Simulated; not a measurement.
Mulliken charges of CH$_{4}$FInSe, SMILES `C[Se][InH][F]` from r2SCAN/def2-TZVPP (PBE0-D4/def2-TZVP geometry).

| atom | x (Å) | y (Å) | z (Å) | charge (e) |
| --- | --- | --- | --- | --- |
| C1 | -0.525 | 1.295 | -0.453 | -0.226 |
| Se2 | -0.556 | 0.529 | 1.358 | -0.228 |
| In3 | 0.584 | -1.594 | 0.835 | 0.725 |
| F4 | 0.990 | -1.550 | -1.089 | -0.505 |
| H5 | -1.554 | 1.471 | -0.756 | 0.099 |
| H6 | 0.021 | 2.235 | -0.406 | 0.099 |
| H7 | -0.039 | 0.610 | -1.144 | 0.116 |
| H8 | 1.079 | -2.995 | 1.655 | -0.080 |

Q: By hand: the dipole of these point charges (1 e Å = 4.8032 D).

A: Σ q r = (-0.074, -0.109, 0.568) e Å, of length 0.583 e Å = 2.80 D.

Q: How does the dipole of the full density compare? (Estimate.)

A: The calculation gave: (-0.081, 0.044, 0.268) e Å, 1.36 D; the point charges give 2.06 times that, at 22° from its direction.

Point charges leave out the atoms' own dipoles, such as those of lone pairs, and Mulliken's split depends on the basis, so the two needn't agree.

Wall times of runs on this molecule (8 atoms): PBE0-D4/def2-TZVPP single point, 3 s; PBE0-D4/def2-TZVP vibrational analysis, 2.2 min; PBE0-D4/def2-TZVP relaxation, 2.2 min. They ran on 4 threads of Arm Neoverse V1. The hosts were shared, so the times are rough. The program was a development build.
